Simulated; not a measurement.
Reactions of `CO[SiH2]OC`.

Computed with an electronic-structure code on PBE0-D4/def2-TZVP structures; ΔE is electronic, products minus reactants. CCSD(T)/CBS is the MP2 limit (def2-TZVPP, def2-QZVPP) plus CCSD(T) − MP2 in def2-TZVPP, frozen cores. This one scheme is used for every species, atoms too. No spin–orbit coupling; open shells (•) take unrestricted orbitals. Spin–orbit coupling would lower the free atoms: a little for F. One conformer a species, not always the lowest.

Problem. Order these by ΔE at CCSD(T)/CBS, lowest first. (Best estimate.)
A. `CO[SiH2]OC` + `B[Si](O)(O)F` → `CO[SiH2][Si](O)(O)F` + `BOC`
B. `CO[SiH2]OC` + `O[SiH](F)[SiH2]S` → `CO[SiH2][SiH](O)F` + `CO[SiH2]S`
C. `CO[SiH2]OC` + F• → `CO[SiH]OC`• + H–F
D. `CO[SiH2]OC` + `O[SiH](O)F` → `CO[SiH2]O[SiH](O)F` + CH₃OH

Solution. C (-168.3 kJ/mol), A (-49.6 kJ/mol), D (-20.4 kJ/mol), B (+29.6 kJ/mol).

Largest T1 diagnostic: 0.014, for `BOC`.

Wall-clock times of runs on species here: PBE0-D4/def2-TZVP vibrational analysis (7 runs), 1.2 s to 3.4 min each. They ran on 2 to 4 threads of various AMD EPYC, Arm Neoverse and Intel Xeon processors (where recorded), plus one NVIDIA H100 GPU for one of the runs. Some shared hosts and GPUs; development build.
